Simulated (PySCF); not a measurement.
**Spinor energies of Po (polonium, neutral)**

Start: [Xe] 4f14 5d10 6s1 6p5; 6s1/2 filled at m_j = +1/2; 6p1/2 filled at m_j = -1/2, +1/2; 6p3/2 filled at m_j = -1/2, +1/2, +3/2. Calculated with PySCF 2.14 in x2c-SVPall-2c with one added diffuse shell each of s, p type (8s12p7d2f, 93 functions): generalised Hartree-Fock with the X2C-1e Hamiltonian and a Gaussian nucleus; one run each with spin-orbit coupling (SO) switched off, then screened by Boettger's factors. This is a chosen level, not necessarily the ground level.

```
spinor shell  electrons  ε, spin-free (eV)  ε, screened SO (eV)  weight of nominal j (screened SO)  rms radius, screened SO (bohr)
       1s1/2          2           -93638.1             -93592.4                              1.000                          0.0175
       2s1/2          2           -17063.4             -17048.4                              1.000                          0.0706
       2p1/2          2           -14580.5             -16364.1                              1.000                          0.0596
       2p3/2          4           -14580.5             -13902.1                              1.000                          0.0682
       3s1/2          2            -4217.4              -4212.0                              1.000                           0.180
       3p1/2          2            -3500.3              -3903.3                              1.000                           0.172
       3p3/2          4            -3500.3              -3342.6                              1.000                           0.189
       3d3/2          4            -2775.2              -2842.6                              1.000                           0.166
       3d5/2          6            -2775.2              -2725.3                              1.000                           0.170
       4s1/2          2            -1022.9              -1020.8                              1.000                           0.393
       4p1/2          2            -784.16              -884.68                              1.000                           0.396
       4p3/2          4            -784.16              -743.89                              1.000                           0.431
       4d3/2          4            -507.49              -521.92                              1.000                           0.440
       4d5/2          6            -507.49              -495.61                              1.000                           0.447
       4f5/2          6            -202.73              -204.81                              1.000                           0.465
       5s1/2          2            -198.95              -198.16                              1.000                           0.867
       5p1/2          2            -128.55              -148.16                              1.000                           0.921
       5p3/2          4            -128.55              -120.27                              1.000                            1.01
       5d3/2          4            -44.635              -46.275                              0.994                            1.24
       5d5/2          6            -44.635              -42.603                              0.996                            1.26
       6s1/2          1            -25.868              -25.532                              1.000                            2.23
       6p1/2          2             -9.484              -11.903                              0.834                            2.71
       6p3/2          3             -9.484               -8.215                              0.890                            3.16
```

(1) Where does 4f7/2 lie, and what is the 4f spin-orbit splitting (screened SO)?

```tsv
quantity	spin-free	screened SO
E (hartree)	-22173.32190	-22217.84808
M_J	2	2
⟨J²⟩	6.049	6.047
⟨L²⟩	2.002	2.274
⟨S²⟩	2.047	2.290
```

Each row is a mean over spinors that exchange with the open shell spreads, by up to 2.924 eV (6p3/2).

Rows whose weight is well below 1 are mixtures of j = l ± 1/2: exchange outweighs spin-orbit coupling there, and the label is only the starting occupation.

Breit and QED terms are absent; they matter most for the inner s and p1/2 levels.

Densities and radii are taken from the X2C orbitals without a picture-change correction, which distorts them close to the nucleus.

Without spin-orbit coupling the j labels of p, d and f shells carry no meaning; the spin-free column gives the mean over the occupied spinors of each nl shell.

Answers

(1) At -198.92 eV, 5.885 eV above 4f5/2.

Of two timed runs behind this, the shorter took 2.2 s of wall time and the longer 4.3 s, on one thread of AMD EPYC 9R45. The hosts were shared with other jobs, which can slow a run. Work shared with other runs, such as the integrals, isn't counted.
